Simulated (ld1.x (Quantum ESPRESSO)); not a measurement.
## Configuration tests for Es (TM semilocal)

```
Element                 : einsteinium
Generator               : ld1.x (Quantum ESPRESSO) 7.5
Type                    : norm-conserving Troullier–Martins (semilocal form)
Functional              : PBE
Relativity              : scalar-relativistic
Frozen core             : [Xe] 4f14 5d10
Valence charge          : 21
Reference configuration : 5f11 6s2 6p6 6d0 7s2 7p0
Partial waves           : 6s (bound): rc 1.26 bohr; 6p (bound): rc 2.10 bohr; 6d (bound, empty): rc 4.15 bohr; 5f (bound): rc 1.45 bohr
Local potential         : the f channel
Core correction         : Bessel-smoothed model core inside 1.00 bohr
```

Occupied shells without a wave of their own: 7s. They enter only through the test configuration that unscreens the potential, and ld1.x also counts them in the model core charge.

Energies are relative to the spin-unpolarised reference configuration 5f11 6s2 6p6 6d0 7s2 7p0; without spin polarisation the order of configurations can differ from experiment.

ld1.x takes every shell without a wave as core, so the model core holds the 7s electrons as well and exchange and correlation see them twice. This cancels in the reference configuration, but the file is broken for other ones, and its errors say nothing about a proper core correction.

```json
{"valence configuration": "5f11 6s2 6p6 6d0 7s1 7p0", "charge": "+1", "ΔE all-electron (eV)": "6.663", "error AE − PS (meV)": "-194"}
{"valence configuration": "5f11 6s2 6p6 6d0 7s0 7p0", "charge": "+2", "ΔE all-electron (eV)": "19.143", "error AE − PS (meV)": "-659"}
{"valence configuration": "5f10 6s2 6p6 6d0 7s0 7p0", "charge": "+3", "ΔE all-electron (eV)": "45.491", "error AE − PS (meV)": "-843"}
{"valence configuration": "5f11 6s2 6p6 6d1 7s0 7p0", "charge": "+1", "ΔE all-electron (eV)": "9.846", "error AE − PS (meV)": "-317"}
{"valence configuration": "5f11 6s1 6p6 6d0 7s2 7p0", "charge": "+1", "ΔE all-electron (eV)": "63.857", "error AE − PS (meV)": "-108"}
{"valence configuration": "5f9 6s2 6p6 6d0 7s0 7p0", "charge": "+4", "ΔE all-electron (eV)": "87.487", "error AE − PS (meV)": "-977"}
{"valence configuration": "5f11 6s2 6p6 6d0 7s1.5 7p0", "charge": "+0.5", "ΔE all-electron (eV)": "2.650", "error AE − PS (meV)": "-61"}
```

Levels in the configuration 5f11 6s1 6p6 6d0 7s2 7p0:

| level | all-electron (eV) | pseudo (eV) |
| --- | --- | --- |
| 5f | -16.485 | -16.462 |
| 6s | -70.039 | -70.065 |
| 6p | -35.549 | -35.598 |
| 7s | -10.950 | -11.128 |

These tests converged, but a pseudo level misses the all-electron one widely, so the file describes the atom poorly there or has found another state: 5f10 6s2 6p6 6d0 7s0 7p0: empty 7p by 11.9 eV; 5f9 6s2 6p6 6d0 7s0 7p0: empty 7p by 15.7 eV.

Timing: the calculation behind this took 2.1 s of wall time on one thread (processor not recorded).
